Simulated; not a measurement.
All-electron atom: Li2+ in 1s1.

Calculated with a radial shooting solver on a logarithmic mesh with Libxc functionals: non-relativistic Kohn-Sham, exchange-only B88, spin-polarised, spherical densities, point nucleus; open shells are filled with parallel spins first.

Energy parts (hartree):
part                energy
total             -4.49238
kinetic            4.49238
electron-nucleus  -8.99174
Hartree            0.93265
exchange          -0.92566

Orbitals (lengths in bohr, moments of r in powers of bohr; <r^-3> diverges for s and p1/2):
orbital  occ.  eigenvalue (hartree)   <r^2>  <r^-3>  <1/r>
1s up       1              -3.80711  0.3407       -  2.997

The highest occupied level is 1s up at -103.60 eV. The spin density at the nucleus is 8.745 e/bohr^3 (1s 8.745), a Fermi contact field of 458 T. The density falls to 0.001 e/bohr^3 at r = 1.53 bohr.

The calculation behind this took 0.09 s of wall time on one thread (processor not recorded).
